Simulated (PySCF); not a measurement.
Isomers of C7H9N.

All values: PBE0/pcSseg-1 (PySCF) at GFN2-xTB geometries, gas phase, one conformer each.

Problem. Rank by the lowest IAO charge on any atom, highest value first.
A. `[NH2:1][CH2:2][c:3]1[cH:4][cH:5][cH:6][cH:7][cH:8]1` with H–N1–C2–C3 59° and -59°, N1–C2–C3–C4 -88°
B. `[CH2:1]=[CH:2][C@H:3]([CH3:4])/[CH:5]=[CH:6]/[C:7]#[N:8]` with C1–C2–C3–C4 -122°, C2–C3–C5–C6 -116°
C. `CC1=CC(N)=CC=C1`
D. `[H]/[N:2]=[CH:3]/[C@:4]12[CH2:5][C@@H:6]3[C@H:7]([CH2:8]1)[C@H:9]23` with N2–C3–C4–C5 136°
E. `[N:1]#[C:2][CH:3]=[C:4]1[CH2:5][CH2:6][CH2:7][CH2:8]1` with C3–C4–C5–C6 -168°, C4–C5–C6–C7 -31°, C5–C6–C7–C8 39°, C6–C7–C8–C4 -32°
F. `[CH3:1][NH:2][c:3]1[cH:4][cH:5][cH:6][cH:7][cH:8]1` with C1–N2–C3–C4 -17°

Solution. E (-0.280 e), F (-0.339 e), B (-0.415 e), D (-0.435 e), C (-0.510 e), A (-0.566 e).

Problem. Rank by the highest Hirshfeld charge on any atom, highest value first.
A. `[N:1]#[C:2][CH:3]=[C:4]1[CH2:5][CH2:6][CH2:7][CH2:8]1` with C3–C4–C5–C6 -168°, C4–C5–C6–C7 -31°, C5–C6–C7–C8 39°, C6–C7–C8–C4 -32°
B. `CC=C1CC(C#N)C1`
C. `[CH3:1][NH:2][C@:3]12[CH:4]=[CH:5][C@H:6]1[CH:7]=[CH:8]2` with C1–N2–C3–C4 42°
D. `CC1=CC(N)=CC=C1`

Solution. D (+0.128 e), C (+0.109 e), B (+0.082 e), A (+0.071 e).

Problem. Rank by the highest IAO charge on any atom, lowest value first.
A. `[CH2:1]=[CH:2][C@H:3]([CH3:4])/[CH:5]=[CH:6]/[C:7]#[N:8]` with C1–C2–C3–C4 -122°, C2–C3–C5–C6 -116°
B. `[CH3:1][CH2:2][c:3]1[cH:4][cH:5][cH:6][cH:7][n:8]1` with C1–C2–C3–C4 -85°
C. `CC1=CC=CC=C1N`
D. `[CH2:1]=[C:2]=[C:3]=[C:4]([CH:5]=[CH2:6])[CH2:7][NH2:8]` with C3–C4–C5–C6 -173°, C3–C4–C7–N8 114°, C4–C7–N8–H -58° and -176°

Solution. B (+0.158 e), A (+0.176 e), D (+0.247 e), C (+0.265 e).

All values together:

```json
{"SMILES": "CC=C1CC(C#N)C1", "μ (D)": "4.31", "HOMO (eV)": "-7.20", "LUMO (eV)": "-0.02", "lowest IAO charge (e)": "-0.423 (C)", "highest IAO charge (e)": "+0.174 (H)", "lowest Hirshfeld charge (e)": "-0.236 (N)", "highest Hirshfeld charge (e)": "+0.082 (C)"}
{"SMILES": "Cc1cccc(C)n1", "μ (D)": "1.60", "HOMO (eV)": "-7.07", "LUMO (eV)": "-0.43", "lowest IAO charge (e)": "-0.437 (C)", "highest IAO charge (e)": "+0.164 (H)", "lowest Hirshfeld charge (e)": "-0.159 (N)", "highest Hirshfeld charge (e)": "+0.071 (C)"}
{"SMILES": "C=C[C@H](C)/C=C/C#N", "μ (D)": "4.77", "HOMO (eV)": "-7.83", "LUMO (eV)": "-1.45", "lowest IAO charge (e)": "-0.415 (C)", "highest IAO charge (e)": "+0.176 (H)", "lowest Hirshfeld charge (e)": "-0.227 (N)", "highest Hirshfeld charge (e)": "+0.073 (C)"}
{"SMILES": "CN[C@]12C=C[C@H]1C=C2", "μ (D)": "0.96", "HOMO (eV)": "-6.23", "LUMO (eV)": "-0.41", "lowest IAO charge (e)": "-0.399 (N)", "highest IAO charge (e)": "+0.242 (H)", "lowest Hirshfeld charge (e)": "-0.169 (N)", "highest Hirshfeld charge (e)": "+0.109 (H)"}
{"SMILES": "Cc1cccc(N)c1", "μ (D)": "1.59", "HOMO (eV)": "-5.79", "LUMO (eV)": "0.12", "lowest IAO charge (e)": "-0.510 (N)", "highest IAO charge (e)": "+0.265 (H)", "lowest Hirshfeld charge (e)": "-0.198 (N)", "highest Hirshfeld charge (e)": "+0.128 (H)"}
{"SMILES": "N#CC=C1CCCC1", "μ (D)": "4.99", "HOMO (eV)": "-7.50", "LUMO (eV)": "-1.22", "lowest IAO charge (e)": "-0.280 (C)", "highest IAO charge (e)": "+0.175 (H)", "lowest Hirshfeld charge (e)": "-0.235 (N)", "highest Hirshfeld charge (e)": "+0.071 (C)"}
{"SMILES": "CCc1ccccn1", "μ (D)": "1.85", "HOMO (eV)": "-7.26", "LUMO (eV)": "-0.64", "lowest IAO charge (e)": "-0.412 (C)", "highest IAO charge (e)": "+0.158 (H)", "lowest Hirshfeld charge (e)": "-0.160 (N)", "highest Hirshfeld charge (e)": "+0.073 (C)"}
{"SMILES": "NCc1ccccc1", "μ (D)": "1.23", "HOMO (eV)": "-6.63", "LUMO (eV)": "-0.25", "lowest IAO charge (e)": "-0.566 (N)", "highest IAO charge (e)": "+0.241 (H)", "lowest Hirshfeld charge (e)": "-0.244 (N)", "highest Hirshfeld charge (e)": "+0.104 (H)"}
{"SMILES": "Cc1ccccc1N", "μ (D)": "1.84", "HOMO (eV)": "-5.81", "LUMO (eV)": "0.17", "lowest IAO charge (e)": "-0.511 (N)", "highest IAO charge (e)": "+0.265 (H)", "lowest Hirshfeld charge (e)": "-0.196 (N)", "highest Hirshfeld charge (e)": "+0.128 (H)"}
{"SMILES": "[H]/N=C/[C@]12C[C@@H]3[C@H](C1)[C@@H]32", "μ (D)": "1.79", "HOMO (eV)": "-7.27", "LUMO (eV)": "-0.17", "lowest IAO charge (e)": "-0.435 (N)", "highest IAO charge (e)": "+0.251 (H)", "lowest Hirshfeld charge (e)": "-0.222 (N)", "highest Hirshfeld charge (e)": "+0.112 (H)"}
{"SMILES": "CNc1ccccc1", "μ (D)": "1.96", "HOMO (eV)": "-5.67", "LUMO (eV)": "0.08", "lowest IAO charge (e)": "-0.339 (N)", "highest IAO charge (e)": "+0.259 (H)", "lowest Hirshfeld charge (e)": "-0.125 (N)", "highest Hirshfeld charge (e)": "+0.125 (H)"}
{"SMILES": "C=C=C=C(C=C)CN", "μ (D)": "1.28", "HOMO (eV)": "-6.28", "LUMO (eV)": "-1.85", "lowest IAO charge (e)": "-0.577 (N)", "highest IAO charge (e)": "+0.247 (H)", "lowest Hirshfeld charge (e)": "-0.225 (N)", "highest Hirshfeld charge (e)": "+0.113 (H)"}
```

Conformers: `[CH2:1]=[CH:2][C@H:3]([CH3:4])/[CH:5]=[CH:6]/[C:7]#[N:8]` with C1–C2–C3–C4 -122°, C2–C3–C5–C6 -116°; `[CH3:1][NH:2][C@:3]12[CH:4]=[CH:5][C@H:6]1[CH:7]=[CH:8]2` with C1–N2–C3–C4 42°; `[N:1]#[C:2][CH:3]=[C:4]1[CH2:5][CH2:6][CH2:7][CH2:8]1` with C3–C4–C5–C6 -168°, C4–C5–C6–C7 -31°, C5–C6–C7–C8 39°, C6–C7–C8–C4 -32°; `[CH3:1][CH2:2][c:3]1[cH:4][cH:5][cH:6][cH:7][n:8]1` with C1–C2–C3–C4 -85°; `[NH2:1][CH2:2][c:3]1[cH:4][cH:5][cH:6][cH:7][cH:8]1` with H–N1–C2–C3 59° and -59°, N1–C2–C3–C4 -88°; `[H]/[N:2]=[CH:3]/[C@:4]12[CH2:5][C@@H:6]3[C@H:7]([CH2:8]1)[C@H:9]23` with N2–C3–C4–C5 136°; `[CH3:1][NH:2][c:3]1[cH:4][cH:5][cH:6][cH:7][cH:8]1` with C1–N2–C3–C4 -17°; `[CH2:1]=[C:2]=[C:3]=[C:4]([CH:5]=[CH2:6])[CH2:7][NH2:8]` with C3–C4–C5–C6 -173°, C3–C4–C7–N8 114°, C4–C7–N8–H -58° and -176°.

Cost: 12 timed runs behind this (PBE0/pcSseg-1 NMR shielding; inputs of 17 atoms) took 18 to 46 s of wall time each (median 26 s), on one thread of Arm Neoverse V1 (where recorded). Some hosts were shared with other jobs.
